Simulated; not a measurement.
Reaction (ligand exchange at the Si–C bond): `[SiH3]C[SiH]1[AlH][SiH2]1` + `O[Si]O` → `O[Si]O[SiH3]` + `C[SiH]1[AlH][SiH2]1`

Gas-phase electronic energies from the program, PBE0-D4/def2-TZVP geometries. CCSD(T)/CBS adds triple-zeta CCSD(T) − MP2 to the extrapolated MP2 energy (def2 sets, frozen cores). This one scheme is used for every species. DFT in def2-TZVPP. B3LYP here is the variant with VWN-RPA as its local correlation; programs differ in this. One conformer a species, not always the lowest.

`[SiH3]C[SiH]1[AlH][SiH2]1`:

```xyz
14

Si    0.913    1.435   -1.711
C     1.074    1.088    0.124
Si   -0.366    0.072    0.778
Al   -1.151   -1.440    2.472
Si   -1.123   -2.029    0.128
H     0.931    0.158   -2.471
H     2.031    2.290   -2.197
H    -0.370    2.135   -1.986
H     2.006    0.547    0.311
H     1.121    2.030    0.680
H    -1.635    0.880    0.744
H    -1.470   -1.810    3.982
H    -2.020   -2.404   -1.002
H     0.060   -2.952    0.148
```

`O[Si]O`:

```xyz
5

O     0.052   -1.327   -0.655
Si   -0.791    0.081   -0.593
O     0.108    0.885    0.551
H     0.821   -1.410   -0.080
H    -0.190    1.770    0.776
```

`O[Si]O[SiH3]`:

Z-matrix (Å, degrees):
```
Si
O 1 1.646
H 1 1.484 2 108.8
H 1 1.484 2 108.8 3 119.4
H 1 1.486 2 110.6 3 -120.3
Si 2 1.656 1 142.0 3 119.9
O 6 1.643 2 101.2 1 -179.6
H 7 0.963 6 118.3 2 0.0
```

`C[SiH]1[AlH][SiH2]1`:

```xyz
11

C    -2.036    0.238    0.338
Si   -0.159    0.261    0.420
Al    1.846    1.156   -0.545
Si    1.432   -1.221   -0.411
H    -2.434   -0.559    0.971
H    -2.444    1.192    0.679
H    -2.367    0.065   -0.687
H     0.325    0.466    1.831
H     2.794    2.362   -0.953
H     1.091   -1.485   -1.848
H     1.953   -2.475    0.204
```

```csv
level,ΔE (kcal/mol),difference from CCSD(T)/CBS
PBE-D4,-18.8,2.7
r2SCAN-D4,-21.4,0.1
PBE0-D4,-19.8,1.7
B3LYP-D4,-22.8,-1.3
ωB97X-V,-21.9,-0.4
ωB97M-V,-21.6,-0.1
B2PLYP,-23.5,-2.0
PBE,-19.6,1.9
r2SCAN,-21.7,-0.2
PBE0,-20.5,1.0
B3LYP,-24.1,-2.6
HF/def2-TZVPP,-27.9,-6.4
MP2/def2-TZVPP,-21.7,-0.2
SCS-MP2/def2-TZVPP,-23.1,-1.6
CCSD/def2-TZVPP,-22.7,-1.2
CCSD(T)/def2-TZVPP,-21.7,-0.2
HF/def2-QZVPP,-28.4,-6.9
MP2/def2-QZVPP,-21.7,-0.2
SCS-MP2/def2-QZVPP,-23.2,-1.7
HF/CBS(def2),-28.4,-6.9
MP2/CBS(def2),-21.5,0.0
CCSD/CBS(def2),-22.4,-0.9
CCSD(T)/CBS,-21.5,0
```

Largest T1 diagnostic among the species: 0.015.

From PBE to PBE0 (25 % exact exchange), in def2-TZVPP and without D4, ΔE moves by −0.9 kcal/mol. The D4 term adds +1.3 kcal/mol with B3LYP and +0.8 kcal/mol with PBE0; it sums over pairs of atoms, weighted by their polarisabilities, and B3LYP, whose exchange is more repulsive, gets the larger term. In def2-TZVPP, CCSD(T) changes the Hartree–Fock value by +6.2 kcal/mol (the triples alone add +0.9 kcal/mol) and MP2 changes it by +6.2 kcal/mol.

CCSD(T)/CBS has its own doubt, a few kJ/mol and more with outer-core shells, so smaller differences from it don't rank the levels.

Wall-clock times of runs on species here (5 to 14 atoms): PBE-D4/def2-TZVPP single point (4 runs), 0.65 to 4.6 s each on 2 to 4 threads; r2SCAN-D4/def2-TZVPP single point (4 runs), 1.2 to 8.5 s each on 2 to 4 threads; B97M-V/def2-TZVPP single point (3 runs), 1.8 to 18 s each on 2 threads; MP2/def2-QZVPP single point (2 runs), 31 to 33 s each on 2 to 4 threads; CCSD(T)/def2-QZVPP single point (2 runs), 14 s to 2.1 min each on 2 threads, plus one NVIDIA H100 GPU for one of the runs; CCSD(T)/def2-TZVPP single point (4 runs), 3 s to 9.8 min each on 2 to 4 threads, plus one NVIDIA H100 GPU for one of the runs. They ran on various AMD EPYC, Arm Neoverse and Intel Xeon processors (where recorded). Some hosts and some GPUs were shared, so the times are rough. The program was a development build.
